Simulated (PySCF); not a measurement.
PySCF job for Al(F)(Br)(NH2) (AlBrFH2N), SMILES [NH2][Al]([F])[Br], HF/def2-TZVPD. Geometry optimised at PBE0-D3(BJ)/def2-SVP. Other conformers were not sampled.

```python
import numpy as np
from pyscf import gto, scf, dft, lo
from pyscf.data import radii
from pyscf.prop.polarizability import rks as pol

mol = gto.M(
    atom='''
    Al    0.06919020   -0.94194315    0.00000000
    F     1.55846822   -1.67238464    0.00000000
    Br   -0.04395795    1.29274832    0.00000000
    N    -1.38141730   -1.92287983    0.00000000
    H    -2.32461665   -1.55301600    0.00000000
    H    -1.39262078   -2.93629352    0.00000000
    ''',
    basis='def2-TZVPD',
    charge=0,
    spin=0,
    symmetry=True,
    max_memory=1600,
    verbose=4,
)
mf = scf.RHF(mol).density_fit(auxbasis='def2-universal-jkfit')
mf.conv_tol = 1e-10
mf.max_cycle = 100
mf.kernel()
mf.analyze()

# [left out here: the lines that compute and print the populations, bond orders and multipoles]
```

It prints:

```
PySCF version 2.14.0

[INPUT] verbose = 4
[INPUT] num. atoms = 6
[INPUT] num. electrons = 66
[INPUT] charge = 0
[INPUT] spin (= nelec alpha-beta = 2S) = 0
[INPUT] symmetry True subgroup None
[INPUT] Mole.unit = angstrom
[INPUT] Symbol           X                Y                Z      unit          X                Y                Z       unit  Magmom
[INPUT]  1 Al     0.069190200000  -0.941943150000   0.000000000000 AA    0.130750528504  -1.780014578410   0.000000000000 Bohr   0.0
[INPUT]  2 F      1.558468220000  -1.672384640000   0.000000000000 AA    2.945078109638  -3.160348944529   0.000000000000 Bohr   0.0
[INPUT]  3 Br    -0.043957950000   1.292748320000   0.000000000000 AA   -0.083068486497   2.442940272792   0.000000000000 Bohr   0.0
[INPUT]  4 N     -1.381417300000  -1.922879830000   0.000000000000 AA   -2.610500360736  -3.633716249150   0.000000000000 Bohr   0.0
[INPUT]  5 H     -2.324616650000  -1.553016000000   0.000000000000 AA   -4.392888813104  -2.934774907068   0.000000000000 Bohr   0.0
[INPUT]  6 H     -1.392620780000  -2.936293520000   0.000000000000 AA   -2.631671869578  -5.548790574135   0.000000000000 Bohr   0.0

nuclear repulsion = 295.569275878004
point group symmetry = Cs
symmetry origin: [-5.72644290e-09  4.58115438e-09  0.00000000e+00]
symmetry axis x: [1.00000000e+00 2.43581599e-09 0.00000000e+00]
symmetry axis y: [-2.43581599e-09  1.00000000e+00  0.00000000e+00]
symmetry axis z: [0. 0. 1.]
num. orbitals of irrep A' = 133
num. orbitals of irrep A" = 62
number of shells = 71
number of NR pGTOs = 310
number of NR cGTOs = 195
basis = def2-TZVPD
ecp = {}


******** <class 'pyscf.df.df_jk.DFSymAdaptedRHF'> ********
method = DFSymAdaptedRHF
initial guess = minao
damping factor = 0
level_shift factor = 0
DIIS = <class 'pyscf.scf.diis.CDIIS'>
diis_start_cycle = 1
diis_space = 8
diis_damp = 0
SCF conv_tol = 1e-10
SCF conv_tol_grad = None
SCF max_cycles = 100
direct_scf = False
Freeze 0 electrons in irreps []
    66 free electrons in irreps A' A"
[...]
MO #143 (A' #97), energy= 2.64029073799018 occ= 0
MO #144 (A' #98), energy= 2.70286557600916 occ= 0
MO #145 (A" #47), energy= 2.7212405613063 occ= 0
MO #146 (A" #48), energy= 2.74595648462763 occ= 0
MO #147 (A' #99), energy= 2.83653665912075 occ= 0
MO #148 (A' #100), energy= 3.00094875919935 occ= 0
MO #149 (A' #101), energy= 3.01917726176089 occ= 0
MO #150 (A' #102), energy= 3.08132847232519 occ= 0
MO #151 (A' #103), energy= 3.12942125898582 occ= 0
MO #152 (A' #104), energy= 3.16126224540348 occ= 0
MO #153 (A' #105), energy= 3.31235025846827 occ= 0
MO #154 (A' #106), energy= 3.59251527413062 occ= 0
MO #155 (A' #107), energy= 3.78373996970621 occ= 0
MO #156 (A" #49), energy= 3.91363050037453 occ= 0
MO #157 (A' #108), energy= 4.12746535807721 occ= 0
MO #158 (A' #109), energy= 4.29666973893737 occ= 0
MO #159 (A" #50), energy= 4.40663198040589 occ= 0
MO #160 (A' #110), energy= 4.56601714576261 occ= 0
MO #161 (A" #51), energy= 4.60104367064262 occ= 0
MO #162 (A' #111), energy= 4.6064029080852 occ= 0
MO #163 (A" #52), energy= 4.62232603697549 occ= 0
MO #164 (A" #53), energy= 4.64748079368144 occ= 0
MO #165 (A' #112), energy= 4.66341215574623 occ= 0
MO #166 (A" #54), energy= 4.70077952828539 occ= 0
MO #167 (A' #113), energy= 4.70418324638585 occ= 0
MO #168 (A' #114), energy= 4.78776808761006 occ= 0
MO #169 (A' #115), energy= 4.86198292281944 occ= 0
MO #170 (A" #55), energy= 5.20703925388511 occ= 0
MO #171 (A" #56), energy= 5.26833220515852 occ= 0
MO #172 (A' #116), energy= 5.29596517818365 occ= 0
MO #173 (A' #117), energy= 5.5178499748453 occ= 0
MO #174 (A' #118), energy= 5.56733005151995 occ= 0
MO #175 (A' #119), energy= 5.77032770387572 occ= 0
MO #176 (A' #120), energy= 6.19803968890633 occ= 0
MO #177 (A" #57), energy= 7.42546609510459 occ= 0
MO #178 (A' #121), energy= 7.42808437786144 occ= 0
MO #179 (A" #58), energy= 7.44144060522347 occ= 0
MO #180 (A' #122), energy= 7.45033327999 occ= 0
MO #181 (A" #59), energy= 7.47894925915555 occ= 0
MO #182 (A' #123), energy= 7.48982588922191 occ= 0
MO #183 (A' #124), energy= 7.51464731977544 occ= 0
MO #184 (A' #125), energy= 8.28064722523527 occ= 0
MO #185 (A' #126), energy= 8.64622663323059 occ= 0
MO #186 (A" #60), energy= 9.11376769674805 occ= 0
MO #187 (A' #127), energy= 9.13965917190678 occ= 0
MO #188 (A" #61), energy= 9.18505410434228 occ= 0
MO #189 (A' #128), energy= 9.2977147373253 occ= 0
MO #190 (A' #129), energy= 9.44288726711532 occ= 0
MO #191 (A" #62), energy= 10.0055731806725 occ= 0
MO #192 (A' #130), energy= 10.4268953515522 occ= 0
MO #193 (A' #131), energy= 10.5429902455299 occ= 0
MO #194 (A' #132), energy= 33.4091889513885 occ= 0
MO #195 (A' #133), energy= 59.0679026866408 occ= 0
 ** Mulliken pop on meta-lowdin orthogonal AOs  **
 ** Mulliken pop  **
pop of  0 Al 1s           1.99998
pop of  0 Al 2s           1.99916
pop of  0 Al 3s           0.54664
pop of  0 Al 4s           0.00574
pop of  0 Al 5s           0.00014
pop of  0 Al 6s           0.00036
pop of  0 Al 2px          1.99997
pop of  0 Al 2py          1.99998
pop of  0 Al 2pz          1.99998
pop of  0 Al 3px          0.37359
pop of  0 Al 3py          0.41395
pop of  0 Al 3pz          0.30369
pop of  0 Al 4px          0.00694
pop of  0 Al 4py          0.00973
pop of  0 Al 4pz          0.00153
pop of  0 Al 5px          0.00032
pop of  0 Al 5py          0.00131
pop of  0 Al 5pz          0.00043
pop of  0 Al 6px          0.00085
pop of  0 Al 6py          0.00034
pop of  0 Al 6pz          0.00002
pop of  0 Al 3dxy         0.00780
pop of  0 Al 3dyz         0.01156
pop of  0 Al 3dz^2        0.00296
pop of  0 Al 3dxz         0.01644
pop of  0 Al 3dx2-y2      0.00679
pop of  0 Al 4dxy         0.00126
pop of  0 Al 4dyz         0.00006
pop of  0 Al 4dz^2        0.00031
pop of  0 Al 4dxz         0.00025
pop of  0 Al 4dx2-y2      0.00207
pop of  0 Al 5dxy         0.00246
pop of  0 Al 5dyz         0.00049
pop of  0 Al 5dz^2        0.00050
pop of  0 Al 5dxz         0.00077
pop of  0 Al 5dx2-y2      0.00313
pop of  0 Al 4f-3         0.00127
pop of  0 Al 4f-2         0.00073
pop of  0 Al 4f-1         0.00043
pop of  0 Al 4f+0         0.00172
pop of  0 Al 4f+1         0.00037
pop of  0 Al 4f+2         0.00086
pop of  0 Al 4f+3         0.00227
pop of  1 F 1s            1.99999
pop of  1 F 2s            1.83619
pop of  1 F 3s            0.00094
pop of  1 F 4s            0.00064
pop of  1 F 5s            0.00054
pop of  1 F 6s            0.00030
pop of  1 F 2px           1.88564
pop of  1 F 2py           1.92577
pop of  1 F 2pz           1.93186
pop of  1 F 3px           0.00136
pop of  1 F 3py           0.00326
pop of  1 F 3pz           0.00321
pop of  1 F 4px           0.00254
pop of  1 F 4py           0.00228
pop of  1 F 4pz           0.00202
pop of  1 F 5px           0.00025
pop of  1 F 5py           0.00052
pop of  1 F 5pz           0.00076
pop of  1 F 3dxy          0.00268
pop of  1 F 3dyz          0.00046
pop of  1 F 3dz^2         0.00101
pop of  1 F 3dxz          0.00168
pop of  1 F 3dx2-y2       0.00228
pop of  1 F 4dxy          0.00080
pop of  1 F 4dyz          0.00034
pop of  1 F 4dz^2         0.00035
pop of  1 F 4dxz          0.00061
pop of  1 F 4dx2-y2       0.00067
pop of  1 F 5dxy          0.00012
pop of  1 F 5dyz          0.00037
pop of  1 F 5dz^2         0.00020
pop of  1 F 5dxz          0.00011
pop of  1 F 5dx2-y2       0.00008
pop of  1 F 4f-3          0.00006
pop of  1 F 4f-2          0.00002
pop of  1 F 4f-1          0.00001
pop of  1 F 4f+0          0.00001
pop of  1 F 4f+1          0.00003
pop of  1 F 4f+2          0.00001
pop of  1 F 4f+3          0.00003
pop of  2 Br 1s           1.99997
pop of  2 Br 2s           1.99948
pop of  2 Br 3s           1.99893
pop of  2 Br 4s           1.86319
pop of  2 Br 5s           0.00205
pop of  2 Br 6s           0.00243
pop of  2 Br 7s           0.00072
pop of  2 Br 2px          1.99999
pop of  2 Br 2py          1.99999
pop of  2 Br 2pz          1.99999
pop of  2 Br 3px          1.99992
pop of  2 Br 3py          1.99988
pop of  2 Br 3pz          1.99992
pop of  2 Br 4px          1.92182
pop of  2 Br 4py          1.61998
pop of  2 Br 4pz          1.90279
pop of  2 Br 5px          0.00144
pop of  2 Br 5py          0.00105
pop of  2 Br 5pz          0.00132
pop of  2 Br 6px          0.00072
pop of  2 Br 6py          0.00116
pop of  2 Br 6pz          0.00075
pop of  2 Br 7px          0.00013
pop of  2 Br 7py          0.00043
pop of  2 Br 7pz          0.00021
pop of  2 Br 3dxy         1.99997
pop of  2 Br 3dyz         1.99997
pop of  2 Br 3dz^2        1.99997
pop of  2 Br 3dxz         1.99997
pop of  2 Br 3dx2-y2      1.99997
pop of  2 Br 4dxy         0.00293
pop of  2 Br 4dyz         0.00400
pop of  2 Br 4dz^2        0.00253
pop of  2 Br 4dxz         0.00008
pop of  2 Br 4dx2-y2      0.00902
pop of  2 Br 5dxy         0.00044
pop of  2 Br 5dyz         0.00050
pop of  2 Br 5dz^2        0.00014
pop of  2 Br 5dxz         0.00013
pop of  2 Br 5dx2-y2      0.00048
pop of  2 Br 6dxy         0.00020
pop of  2 Br 6dyz         0.00011
pop of  2 Br 6dz^2        0.00006
pop of  2 Br 6dxz         0.00016
pop of  2 Br 6dx2-y2      0.00008
pop of  2 Br 7dxy         0.00013
pop of  2 Br 7dyz         0.00017
pop of  2 Br 7dz^2        0.00002
pop of  2 Br 7dxz         0.00007
pop of  2 Br 7dx2-y2      0.00002
pop of  2 Br 4f-3         0.00069
pop of  2 Br 4f-2         0.00001
pop of  2 Br 4f-1         0.00032
pop of  2 Br 4f+0         0.00013
pop of  2 Br 4f+1         0.00001
pop of  2 Br 4f+2         0.00026
pop of  2 Br 4f+3         0.00033
pop of  3 N 1s            1.99999
pop of  3 N 2s            1.33546
pop of  3 N 3s            0.00099
pop of  3 N 4s            0.00275
pop of  3 N 5s            0.00051
pop of  3 N 6s            0.00010
pop of  3 N 2px           1.35459
pop of  3 N 2py           1.28932
pop of  3 N 2pz           1.77252
pop of  3 N 3px           0.00113
pop of  3 N 3py           0.00122
pop of  3 N 3pz           0.02211
pop of  3 N 4px           0.00195
pop of  3 N 4py           0.00136
pop of  3 N 4pz           0.00005
pop of  3 N 3dxy          0.00114
pop of  3 N 3dyz          0.00009
pop of  3 N 3dz^2         0.00229
pop of  3 N 3dxz          0.00013
pop of  3 N 3dx2-y2       0.00110
pop of  3 N 4dxy          0.00027
pop of  3 N 4dyz          0.00009
pop of  3 N 4dz^2         0.00020
pop of  3 N 4dxz          0.00008
pop of  3 N 4dx2-y2       0.00126
pop of  3 N 5dxy          0.00056
pop of  3 N 5dyz          0.00030
pop of  3 N 5dz^2         0.00071
pop of  3 N 5dxz          0.00046
pop of  3 N 5dx2-y2       0.00101
pop of  3 N 4f-3          0.00082
pop of  3 N 4f-2          0.00001
pop of  3 N 4f-1          0.00034
pop of  3 N 4f+0          0.00043
pop of  3 N 4f+1          0.00037
pop of  3 N 4f+2          0.00000
pop of  3 N 4f+3          0.00006
pop of  4 H 1s            0.74559
pop of  4 H 2s            0.00373
pop of  4 H 3s            0.00292
pop of  4 H 2px           0.00134
pop of  4 H 2py           0.00032
pop of  4 H 2pz           0.00450
pop of  4 H 3px           0.00005
pop of  4 H 3py           0.00081
pop of  4 H 3pz           0.00208
pop of  5 H 1s            0.74696
pop of  5 H 2s            0.00379
pop of  5 H 3s            0.00291
pop of  5 H 2px           0.00013
pop of  5 H 2py           0.00146
pop of  5 H 2pz           0.00450
pop of  5 H 3px           0.00061
pop of  5 H 3py           0.00016
pop of  5 H 3pz           0.00214
 [note: PySCF takes these on meta-Lowdin orbitals]
 ** Mulliken atomic charges  **
charge of    0Al =      1.27088
charge of    1F =     -0.60999
charge of    2Br =     -0.34113
charge of    3N =     -0.79575
charge of    4H =      0.23866
charge of    5H =      0.23734
Dipole moment(X, Y, Z, Debye): -2.15914, -1.14898,  0.00000
Mulliken charges [ 0.8689 -0.4344 -0.399  -0.4208  0.1935  0.1918] spin [0. 0. 0. 0. 0. 0.]
lowdin charges [-0.0191 -0.2546  0.3291 -0.0883  0.0144  0.0184] spin [0. 0. 0. 0. 0. 0.]
meta_lowdin charges [ 1.2709 -0.61   -0.3411 -0.7958  0.2387  0.2373] spin [0. 0. 0. 0. 0. 0.]
IAO charges [ 1.3639 -0.6315 -0.3316 -0.9529  0.277   0.2751] spin [0. 0. 0. 0. 0. 0.]
bond order Al1-F2: Mayer 0.931, Wiberg (Lowdin) 1.634
bond order Al1-Br3: Mayer 0.933, Wiberg (Lowdin) 1.994
bond order F2-Br3: Mayer -0.004, Wiberg (Lowdin) 0.168
bond order Al1-N4: Mayer 1.354, Wiberg (Lowdin) 1.380
bond order F2-N4: Mayer 0.004, Wiberg (Lowdin) 0.137
bond order Br3-N4: Mayer 0.021, Wiberg (Lowdin) 0.158
bond order Al1-H5: Mayer 0.013, Wiberg (Lowdin) 0.175
bond order N4-H5: Mayer 1.007, Wiberg (Lowdin) 1.124
bond order Al1-H6: Mayer 0.002, Wiberg (Lowdin) 0.172
bond order N4-H6: Mayer 0.995, Wiberg (Lowdin) 1.127
bond order H5-H6: Mayer -0.017, Wiberg (Lowdin) 0.132
dipole / D [-2.1591 -1.149   0.    ] traceless quadrupole (Buckingham) / D A [[-2.5658  7.1512  0.    ]
 [ 7.1512  0.571   0.    ]
 [ 0.      0.      1.9948]]
ESP charges [ 1.1709 -0.4636 -0.3099 -1.2221  0.3848  0.4398]
Isotropic polarizability 47.7579238354
Polarizability anisotropy 11.3507701699
 [note: both in bohr^3. PySCF takes this anisotropy from the diagonal elements alone; the tensor also has xy = 2.398 in these axes, so the rotation-invariant anisotropy is larger]
```

The run converged.
